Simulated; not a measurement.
Born–Oppenheimer molecular dynamics of C2H3SSi (7 atoms, charge -1, multiplicity 1). It starts at the highest image of a converged band. Of that band: Neighbouring images differ by up to 1.4 eV, so the band resolves the path poorly. A vibrational analysis at the climbing image gives one clearly imaginary mode, 1279i cm⁻¹: a first-order saddle point.

Level of theory: RKS B3LYP-D4/def2-SVP.

```
ensemble                      : NVE (velocity Verlet)
time step                     : 0.5 fs
steps asked                   : 200
starting velocities drawn for : 100 K
seed                          : 11922
```

First frame:

```xyz
7
Properties=species:S:1:pos:R:3
C 0.400 0.978 0.083
C -0.155 0.050 -0.785
Si 0.122 -1.763 -1.052
S -1.005 -2.508 0.532
H 0.016 2.020 0.184
H -0.718 0.387 0.365
H 1.340 0.836 0.674
```

(1) What does the run give?

(2) What happens to the structure?

(3) How do temperature and energy run in time?

Results:

(1) All steps were run.

| Property | Result |
| --- | --- |
| steps done | 200 |
| time covered | 100 fs |
| mean temperature over the second half | 741 K |
| spread of the potential energy over the second half | 27.3 meV per atom |
| mean potential energy of the second half above the start | -59.2 meV per atom |

The conserved energy stayed within 0.089 meV per atom of its start (net change -0.044 meV per atom), so the integration is sound. The kinetic energy rose, since the run started high on the potential surface and went downhill. A run of 0.1 ps of so small a system gives no equilibrium averages. The orbitals stay closed-shell, which can raise the energy where a bond breaks towards radicals; this wasn't checked here. Limits of this set-up: an anion without diffuse functions.

(2) Between its relaxed ends the band would form C2–H6 and break C1–H6. These pairs go: C2–H6 1.32 → 2.01 Å, C1–H6 1.30 → 1.11 Å. In the last frame they stand as before the step (other bonds may differ from the relaxed reactants and products). It ends as one piece, C2H3SSi (total charge -1). Pairs count as bonded within 1.25 times the sum of covalent radii (0.12 Å more for H–H). The details hang on the random start.

(3) 
```
time (fs)  T (K)  potential energy less start (eV)  conserved less start (meV/atom)
        0    100                             0.000                             0.00
        3     76                             0.015                             0.01
        6     41                             0.038                             0.02
        9     42                             0.037                             0.02
       12     89                             0.007                             0.01
       15    166                            -0.042                             0.01
       18    291                            -0.123                             0.02
       21    480                            -0.246                            -0.01
       24    631                            -0.344                            -0.03
       27    678                            -0.374                            -0.03
       30    605                            -0.327                            -0.04
       33    416                            -0.205                            -0.03
       36    197                            -0.063                             0.02
       39    192                            -0.059                             0.02
       42    417                            -0.205                             0.00
       45    733                            -0.410                            -0.06
       48    837                            -0.476                            -0.06
       51    698                            -0.387                            -0.05
       54    407                            -0.198                             0.02
       57    252                            -0.098                             0.02
       60    285                            -0.119                             0.01
       63    433                            -0.215                            -0.02
       66    598                            -0.322                             0.01
       69    849                            -0.484                            -0.04
       72    993                            -0.578                            -0.09
       75    846                            -0.483                            -0.06
       78    539                            -0.283                             0.03
       81    498                            -0.257                             0.04
       84    803                            -0.455                            -0.04
       87   1080                            -0.634                            -0.06
       90   1177                            -0.697                            -0.09
       93   1036                            -0.605                            -0.01
       96    994                            -0.578                            -0.01
       99   1136                            -0.670                            -0.04
```

Run time: 7.7 min on 1 thread of Arm Neoverse V2, with other jobs on the host, peak memory 0.15 GiB.
